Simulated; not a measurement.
This geometry of CH$_{6}$NOSi (10 atoms, charge 1, multiplicity 1) is a first-order saddle point.

Theory: RKS PBE0/def2-SVP.

```xyz
10
Properties=species:S:1:pos:R:3
N -0.770 0.900 0.457
Si 0.135 -0.766 0.532
C 0.998 -0.569 -1.193
O 0.738 0.457 -1.769
H -1.354 1.105 1.277
H -1.368 0.950 -0.380
H -0.099 1.673 0.344
H 0.996 -0.651 1.733
H -0.958 -1.762 0.628
H 1.681 -1.336 -1.628
```

Problem. Which two structures does it join? (They come from a converged band through this point; their orientation in space is the band's.)

Solution. No bond is made or broken. The dihedral H5–N1–Si2–C3 goes from -117 to 117°. The two ends are copies of one structure, up to a mirror image or an exchange of like atoms.

Initial state:

```xyz
10
Properties=species:S:1:pos:R:3
N -0.932 0.786 0.331
Si 0.004 -0.846 0.457
C 1.304 -0.312 -0.891
O 1.138 0.791 -1.355
H -0.941 1.352 1.187
H -1.901 0.709 0.002
H -0.378 1.301 -0.399
H 0.511 -0.922 1.846
H -0.952 -1.902 0.051
H 2.147 -0.957 -1.227
```

Final state:

```xyz
10
Properties=species:S:1:pos:R:3
N -0.687 0.926 0.514
Si 0.146 -0.763 0.567
C 0.827 -0.585 -1.249
O 0.537 0.446 -1.806
H -1.710 0.913 0.606
H -0.447 1.257 -0.456
H -0.327 1.613 1.186
H 1.159 -0.691 1.644
H -0.938 -1.754 0.752
H 1.440 -1.363 -1.759
```

Problem. How far does it lie above each of them?

Solution. 2.5 kcal/mol above the first and 2.5 kcal/mol above the second. This is the barrier of this one path; another mechanism may lie lower. Limits of this set-up: the dipole of an ion depends on the origin.

Run time: 5.9 min on 1 thread of Arm Neoverse N1, on a shared host, peak memory 0.18 GiB.
